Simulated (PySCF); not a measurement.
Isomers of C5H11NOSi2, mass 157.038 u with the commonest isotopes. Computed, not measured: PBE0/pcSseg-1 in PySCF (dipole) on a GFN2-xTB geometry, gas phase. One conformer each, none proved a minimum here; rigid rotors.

Problem. Order these by rotational constant C, largest first.
A. `[CH3:1]/[CH:2]=[CH:3]\[Si@@H:4]1[NH:5][SiH2:6][CH2:7][C:8]1=[O:9]` with C2–C3–Si4–N5 164°, C3–Si4–N5–Si6 -119°, Si4–N5–Si6–C7 16°, N5–Si6–C7–C8 -31°, Si6–C7–C8–O9 -140°
B. `[CH3:1][C:2]#[C:3][Si@@:4]1([OH:5])[CH2:6][CH2:7][SiH2:8][NH:9]1` with C3–Si4–O5–H -174°, C3–Si4–C6–C7 139°, Si4–C6–C7–Si8 -33°, C6–C7–Si8–N9 31°, C7–Si8–N9–Si4 -17°
C. `[N:1]#[C:2][C:3]1([CH2:4][SiH2:5][O:6][SiH3:7])[CH2:8][CH2:9]1` with C2–C3–C4–Si5 -64°, C3–C4–Si5–O6 -173°
D. `[CH3:1][C:2]#[C:3][Si@H:4]([NH2:5])[C:6](=[O:7])[CH2:8][SiH3:9]` with C3–Si4–N5–H -142° and 73°, C3–Si4–C6–O7 139°, Si4–C6–C8–Si9 98°
E. `[CH2:1]=[CH:2][CH2:3][SiH2:4][C@@H:5]([C:6]#[N:7])[O:8][SiH3:9]` with C1–C2–C3–Si4 -98°, C2–C3–Si4–C5 57°, C3–Si4–C5–C6 56°, Si4–C5–O8–Si9 173°
F. `[CH3:1][CH2:2][Si@@H:3]1[CH2:4][CH2:5][Si@H:6]([C:7]#[N:8])[O:9]1` with C1–C2–Si3–C4 54°, C2–Si3–C4–C5 -138°, Si3–C4–C5–Si6 29°, C4–C5–Si6–C7 89°, C5–Si6–O9–Si3 9°

Solution. F (744.7 MHz), A (648.5 MHz), B (588.4 MHz), E (573.3 MHz), D (551.8 MHz), C (449.0 MHz).

Problem. Order these by dipole moment, smallest first.
A. `[CH2:1]=[CH:2][CH2:3][SiH2:4][C@@H:5]([C:6]#[N:7])[O:8][SiH3:9]` with C1–C2–C3–Si4 -98°, C2–C3–Si4–C5 57°, C3–Si4–C5–C6 56°, Si4–C5–O8–Si9 173°
B. `[CH3:1]/[CH:2]=[CH:3]\[Si@@H:4]1[NH:5][SiH2:6][CH2:7][C:8]1=[O:9]` with C2–C3–Si4–N5 164°, C3–Si4–N5–Si6 -119°, Si4–N5–Si6–C7 16°, N5–Si6–C7–C8 -31°, Si6–C7–C8–O9 -140°
C. `[CH3:1][CH2:2][Si@@H:3]1[CH2:4][CH2:5][Si@H:6]([C:7]#[N:8])[O:9]1` with C1–C2–Si3–C4 54°, C2–Si3–C4–C5 -138°, Si3–C4–C5–Si6 29°, C4–C5–Si6–C7 89°, C5–Si6–O9–Si3 9°
D. `[N:1]#[C:2][C:3]1([CH2:4][SiH2:5][O:6][SiH3:7])[CH2:8][CH2:9]1` with C2–C3–C4–Si5 -64°, C3–C4–Si5–O6 -173°
E. `[CH3:1][C:2]#[C:3][Si@@:4]1([OH:5])[CH2:6][CH2:7][SiH2:8][NH:9]1` with C3–Si4–O5–H -174°, C3–Si4–C6–C7 139°, Si4–C6–C7–Si8 -33°, C6–C7–Si8–N9 31°, C7–Si8–N9–Si4 -17°

Solution. E (0.43 D), B (2.91 D), A (3.12 D), C (3.88 D), D (4.18 D).

Problem. Order these by rotational constant B, largest first.
A. `[CH2:1]=[CH:2][CH2:3][SiH2:4][C@@H:5]([C:6]#[N:7])[O:8][SiH3:9]` with C1–C2–C3–Si4 -98°, C2–C3–Si4–C5 57°, C3–Si4–C5–C6 56°, Si4–C5–O8–Si9 173°
B. `[N:1]#[C:2][C:3]1([CH2:4][SiH2:5][O:6][SiH3:7])[CH2:8][CH2:9]1` with C2–C3–C4–Si5 -64°, C3–C4–Si5–O6 -173°
C. `[CH3:1]/[CH:2]=[CH:3]\[Si@@H:4]1[NH:5][SiH2:6][CH2:7][C:8]1=[O:9]` with C2–C3–Si4–N5 164°, C3–Si4–N5–Si6 -119°, Si4–N5–Si6–C7 16°, N5–Si6–C7–C8 -31°, Si6–C7–C8–O9 -140°
D. `[CH3:1][C:2]#[C:3][Si@H:4]([NH2:5])[C:6](=[O:7])[CH2:8][SiH3:9]` with C3–Si4–N5–H -142° and 73°, C3–Si4–C6–O7 139°, Si4–C6–C8–Si9 98°
E. `[CH3:1][CH2:2][Si@@H:3]1[CH2:4][CH2:5][Si@H:6]([C:7]#[N:8])[O:9]1` with C1–C2–Si3–C4 54°, C2–Si3–C4–C5 -138°, Si3–C4–C5–Si6 29°, C4–C5–Si6–C7 89°, C5–Si6–O9–Si3 9°

Solution. E (961.2 MHz), D (876.7 MHz), C (804.5 MHz), A (633.9 MHz), B (491.5 MHz).

```tsv
SMILES	point group	Ia (u·Å²)	Ib (u·Å²)	Ic (u·Å²)	κ	μa (D)	μb (D)	μc (D)
C=CC[SiH2][C@@H](C#N)O[SiH3]	C1	273.54	797.23	881.60	-0.90	0.57	2.42	1.88
CC[Si@@H]1CC[Si@H](C#N)O1	C1	328.65	525.77	678.67	-0.45	2.26	3.07	0.67
C/C=C\[Si@@H]1N[SiH2]CC1=O	C1	250.71	628.21	779.34	-0.77	0.12	2.66	1.16
CC#C[Si@H](N)C(=O)C[SiH3]	C1	438.86	576.46	915.96	0.08	2.75	0.74	0.79
N#CC1(C[SiH2]O[SiH3])CC1	C1	192.59	1028.16	1125.60	-0.96	1.48	3.91	0.05
CC#C[Si@@]1(O)CC[SiH2]N1	C1	255.27	795.29	858.92	-0.93	0.01	0.43	0.03
```

Run times: 6 timed runs behind this (PBE0/pcSseg-1 NMR shielding; inputs of 20 atoms) needed 55 s to 2 min of wall time each (median 88 s), on one thread of various Arm Neoverse and Intel Xeon processors. The hosts were shared with other jobs, which can slow a run.
